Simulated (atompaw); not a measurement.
**Plane-wave convergence, PAW (atompaw) potential for Am (Z = 95)**

atompaw 4.2.0.5 input, output lines left out:

```
Am 95
LDA-PW scalarrelativistic loggrid 2001 logderivrange -10 5 376
7 7 6 5 0 0
7 0 1.5
7 1 0
6 2 0
5 3 7
0 0 0
c
c
c
c
c
v
v
c
c
c
c
v
v
c
c
v
v
c
v
3
2.75 2.35 2.75 2.05
n
n
n
y
0.05
n
modrrkj vanderbiltortho sinc
bessel
2.45
2.05
2.75
2.75
1.10
1.50
2.75
2.75
```

The pseudo-atom Hamiltonian at the reference potential is diagonalised in spherical Bessel functions j_l(qr) that vanish at 20 bohr, with q² up to the cutoff. All-electron valence levels (Ry): 6s -3.9793, 7s -0.4865, 6p -1.9182, 7p -0.2216, 5d -8.3952, 6d -0.2978, 5f -0.4209.

Question: How do the lowest levels (Ry) of each channel move with the cutoff, and are there ghosts?

Answer:

```tsv
cutoff (Ry)	s #1	s #2	p #1	p #2	p #3	d #1	d #2	d #3	f #1	Σ f·Δε (mRy)
8	-3.9777	-0.4829	-1.9154	-0.2199	-0.0293	-0.5152	-0.0504	0.0492	-0.2770	79832.8
21	-3.9792	-0.4865	-1.9181	-0.2216	-0.0298	-2.6039	-0.1450	-0.0043	-0.4204	57916.6
45	-3.9793	-0.4865	-1.9182	-0.2216	-0.0298	-7.8135	-0.2955	-0.0314	-0.4209	5817.6
80	-3.9793	-0.4865	-1.9182	-0.2216	-0.0298	-8.3902	-0.2977	-0.0317	-0.4209	49.7
140	-3.9793	-0.4865	-1.9182	-0.2216	-0.0298	-8.3949	-0.2978	-0.0317	-0.4209	3.5
260	-3.9793	-0.4865	-1.9182	-0.2216	-0.0298	-8.3952	-0.2978	-0.0317	-0.4209	0.3
400	-3.9793	-0.4865	-1.9182	-0.2216	-0.0298	-8.3952	-0.2978	-0.0317	-0.4209	0.0
```

Result: no extra level below or beside the all-electron valence levels (s, p, d, f tested); 10 mRy is reached at 140 Ry and 1 mRy at 200 Ry.

The atompaw run behind this took 11 s of wall time on one thread (processor not recorded). Launch command: `atompaw < Am.input > Am.log`.
